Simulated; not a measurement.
The numbers below are computed, except where a source is named.
All-electron atom: neutral astatine in [Xe] 4f13 5d10 6s2 6p6 (not the ground configuration).

Level of theory: scalar-relativistic Kohn-Sham, PBE, spin-unpolarised, spherical densities, finite nucleus; Fermi nuclear charge, rms radius 5.5391 fm (a radial shooting solver on a logarithmic mesh with Libxc functionals).

Energy parts (eV):
part                       energy
total                  -621852.55
kinetic                 709973.03
electron-nucleus      -1556332.70
Hartree                 235655.52
exchange-correlation    -11148.41

Orbitals (lengths in bohr, moments of r in powers of bohr; <r^-3> diverges for s and p1/2):
1s: occ. 2; eigenvalue (eV) -95879.99; <1/r> 107.2
2s: occ. 2; eigenvalue (eV) -17404.33; <1/r> 25.21
2p: occ. 6; eigenvalue (eV) -14812.37; <1/r> 21.86; <r^-3> 34170
3s: occ. 2; eigenvalue (eV) -4267.555; <1/r> 9.337
3p: occ. 6; eigenvalue (eV) -3531.771; <1/r> 8.373; <r^-3> 8037
3d: occ. 10; eigenvalue (eV) -2813.862; <1/r> 7.833; <r^-3> 952.2
4s: occ. 2; eigenvalue (eV) -1021.701; <1/r> 4.052
4p: occ. 6; eigenvalue (eV) -779.7421; <1/r> 3.627; <r^-3> 2035
4d: occ. 10; eigenvalue (eV) -510.1852; <1/r> 3.274; <r^-3> 216.3
4f: occ. 13; eigenvalue (eV) -216.0368; <1/r> 2.914; <r^-3> 46.08
5s: occ. 2; eigenvalue (eV) -197.2968; <1/r> 1.767
5p: occ. 6; eigenvalue (eV) -126.0662; <1/r> 1.528; <r^-3> 427.8
5d: occ. 10; eigenvalue (eV) -46.3119; <1/r> 1.214; <r^-3> 33.65
6s: occ. 2; eigenvalue (eV) -21.4624; <1/r> 0.6873
6p: occ. 6; eigenvalue (eV) -7.6931; <1/r> 0.5124; <r^-3> 45.51

The highest occupied level is 6p at -7.693 eV. The density falls to 0.001 e/bohr^3 at r = 4.58 bohr. Summed over all electrons, <r^2> = 77.19 bohr^2, which gives a Langevin (diamagnetic) susceptibility term of -61.1 x 10^-6 cm^3/mol.

The calculation behind this took 0.16 s on one thread (processor not recorded).
